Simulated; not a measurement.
`Cl[SiH](Cl)[O][GeH3]` + CH₃OH → `CO[SiH](Cl)Cl` + `[OH][GeH3]` at 500 K and 1 bar (ligand exchange at the Si–O bond).

Program: an electronic-structure code. Geometries: PBE0-D4/def2-TZVP. ΔE: electronic, gas phase. CBS: MP2 limit from def2 TZ/QZ plus the TZ coupled-cluster correction, frozen cores. This one scheme is used for every species. For Ge outer-core shells are correlated without core-valence functions, which leaves a few kJ/mol of doubt a bond. Scalar relativity is left out up to krypton. Each species was taken in one conformer, which may not be the lowest.

| species | CCSD(T)/CBS energy (Eh) | H − E (kJ/mol) | S (J/(mol·K)) |
| --- | --- | --- | --- |
| `Cl[SiH](Cl)[O][GeH3]` | -3362.49847 | 158.1 | 472.7 |
| CH₃OH | -115.61712 | 157.0 | 265.4 |
| `CO[SiH](Cl)Cl` | -1324.41131 | 189.8 | 419.8 |
| `[OH][GeH3]` | -2153.69723 | 124.0 | 309.0 |

H − E and S are ideal-gas, rigid-rotor, harmonic terms from PBE0-D4/def2-TZVP, for one conformer and one mirror image of each species. 1 Eh = 2625.50 kJ/mol, R = 8.31446 J/(mol·K).

**Question.** By hand: ΔE, ΔH, ΔS and ΔG.

**Answer.** ΔE = (-1324.41131) + (-2153.69723) − (-3362.49847) − (-115.61712) = 0.00705 Eh = 18.5 kJ/mol. Δ(H − E) = 189.8 + 124.0 − 158.1 − 157.0 = -1.3, so ΔH = 17.2 kJ/mol. ΔS = 419.8 + 309.0 − 472.7 − 265.4 = -9.3 J/(mol·K). ΔG = 17.2 − 500 × (-9.3)/1000 = 21.9 kJ/mol.

**Question.** By hand: the equilibrium constant, and the temperature at which ΔG would vanish if ΔH and ΔS stayed fixed.

**Answer.** log₁₀ K = −ΔG/(RT ln 10) = -2.3. ΔH and −TΔS have one sign here, so there is no such temperature.

The number of gas molecules stays the same, so ΔS is small and ΔH decides. A doubt of 5 kJ/mol in ΔE shifts log₁₀ K by 0.5 here. Other conformers and mirror images would add mixing entropy, several J/(mol·K) or more a flexible species. Modes under 60 cm⁻¹, often nearly free rotors, make the harmonic entropy too high. These are equilibria of isolated gas molecules and say nothing of rates. Largest T1 diagnostic: 0.011 (customary marks: 0.02 for closed shells, 0.045 for open ones).

ΔS is within the doubt of such terms, so its sign, and with it that verdict, could turn.

Wall-clock times of runs on species here (6 to 9 atoms): PBE0-D4/def2-TZVP relaxation (4 runs), 2.2 to 35 s each; PBE0-D4/def2-TZVP vibrational analysis (4 runs), 11 s to 2.5 min each. They ran on 2 to 4 threads of various AMD EPYC, Arm Neoverse and Intel Xeon processors (where recorded). Some hosts were shared with other jobs. The program was a development build.
